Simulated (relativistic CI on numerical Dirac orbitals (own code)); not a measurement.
# Inner-shell lines of Cf62+

Method of calculation: Dirac-Coulomb-Breit CI, separate exchange-only KLI orbitals for each configuration, QED by a radiative potential, valence Slater integrals scaled by 0.9 (own radial code, finite nucleus).

Configurations in the expansion (outside the closed core [Ne] 3s2 3d10 4s2 4p6): 3p6, 3p5 4d, 3p5 5s, 3p5 5d. Levels of other configurations are missing.

The table holds the strongest lines. The upper levels have an inner-shell vacancy. Auger decay, open to those above the ionisation limit, is not computed, and radiative decays to configurations outside the model are missing too. Absolute energies can be off by a few tenths of a per cent, and at this charge the scaling can make term splittings too narrow, so close lines can change order. LS names give the leading component, which can be well under half, for lower levels too. Brackets number the levels in order of energy.

| E (eV) | Upper | Lower | A (s⁻¹) | gA (s⁻¹) |
| --- | --- | --- | --- | --- |
| 4592.0 | 3p5 4d 3P°_1 [3] | 3p6 1S_0 [1] | 3.76e+13 | 1.13e+14 |
| 4679.8 | 3p5 4d 1P°_1 [8] | 3p6 1S_0 [1] | 4.04e+14 | 1.21e+15 |
| 5804.1 | 3p5 5s 1P°_1 [11] | 3p6 1S_0 [1] | 3.82e+13 | 1.15e+14 |
| 5872.0 | 3p5 4d 3D°_1 [13] | 3p6 1S_0 [1] | 1.57e+14 | 4.71e+14 |
| 6206.8 | 3p5 5d 3P°_1 [17] | 3p6 1S_0 [1] | 1.79e+13 | 5.38e+13 |
| 6247.1 | 3p5 5d 1P°_1 [21] | 3p6 1S_0 [1] | 2.12e+14 | 6.35e+14 |
| 7081.0 | 3p5 5s 3P°_1 [25] | 3p6 1S_0 [1] | 1.14e+13 | 3.42e+13 |
| 7485.9 | 3p5 5d 3D°_1 [27] | 3p6 1S_0 [1] | 9.63e+13 | 2.89e+14 |

Time and hardware: the run behind this took 0.39 s of wall time on one thread (processor not recorded).
